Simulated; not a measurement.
Reactions of CH7BFNSn, SMILES `FBN[CH2][SnH3]`.

Isolated molecules relaxed with PBE0-D4/def2-TZVP; ΔE leaves out vibrations. CBS: MP2 limit from def2 TZ/QZ plus the TZ coupled-cluster correction, frozen cores. This one scheme is used for every species. Functionals use def2-TZVPP. def2 core potentials past Kr. For Se, Sn, Te outer-core shells are correlated without core-valence functions, which leaves a few kJ/mol of doubt a bond. Scalar relativity is left out up to krypton. One conformer a species, not always the lowest.

| reaction | MP2/CBS(def2) (kcal/mol) | PBE-D4 (kcal/mol) | ωB97X-V (kcal/mol) | CCSD/CBS(def2) (kcal/mol) |
| --- | --- | --- | --- | --- |
| `FBN[CH2][SnH3]` + dimethyl telluride → `C[Te]BF` + `CN[CH2][SnH3]` | 29.2 | 26.8 | 28.1 | 29.3 |
| `FBN[CH2][SnH3]` + H₂S → `FBS` + `N[CH2][SnH3]` | 15.1 | 14.3 | 15.0 | 15.7 |
| `FBN[CH2][SnH3]` + `C[SeH]` → `C[Se][SnH3]` + `CNBF` | -26.0 | -24.3 | -24.5 | -25.5 |
| `FBN[CH2][SnH3]` + `N=C=O` → `O=C=NBF` + `N[CH2][SnH3]` | 6.6 | 7.4 | 6.5 | 6.5 |
| `FBN[CH2][SnH3]` + `CC1N[SiH2]1` → `FBC1N[SiH2]1` + `CN[CH2][SnH3]` | 34.0 | 32.9 | 33.2 | 33.9 |
| `FBN[CH2][SnH3]` + `[OH][SnH3]` → `[SnH3][SnH3]` + `OCNBF` | -2.0 | -5.1 | -4.2 | -3.7 |
| `FBN[CH2][SnH3]` + `C[SiH2][AlH][OH]` → `C[SiH2][AlH][SnH3]` + `OCNBF` | 35.3 | 28.3 | 30.7 | 32.2 |
| `FBN[CH2][SnH3]` + `[AlH2][SH]` → `[AlH2][S][SnH3]` + `CNBF` | -24.2 | -22.4 | -23.2 | -23.6 |
| `FBN[CH2][SnH3]` + trimethylsilanol → `C[Si](C)(C)OBF` + `N[CH2][SnH3]` | -3.1 | -1.9 | -4.0 | -3.9 |
| `FBN[CH2][SnH3]` + hydrogen peroxide → `[OH][SnH3]` + `OCNBF` | -79.2 | -69.3 | -74.5 | -77.2 |

Give the CCSD(T)/CBS values in the same order. (Estimate.)

The program gave: 28.8, 15.4, -25.1, 6.9, 33.6, -2.9, 32.6, -23.4, -3.6, -75.7 kcal/mol.

Largest T1 diagnostic: 0.018, for `N=C=O`.

Wall times of runs on species here (3 to 17 atoms): PBE-D4/def2-TZVPP single point (24 runs), 0.2 to 8 s each on 2 to 4 threads, plus one NVIDIA H100 GPU for one of the runs; PBE0-D4/def2-TZVP vibrational analysis (19 runs), 2.9 s to 3.5 min each on 2 to 4 threads, plus one NVIDIA H100 GPU for one of the runs. They ran on various AMD EPYC, Arm Neoverse and Intel Xeon processors (where recorded). Some hosts and some GPUs were shared, and the program was a development build.
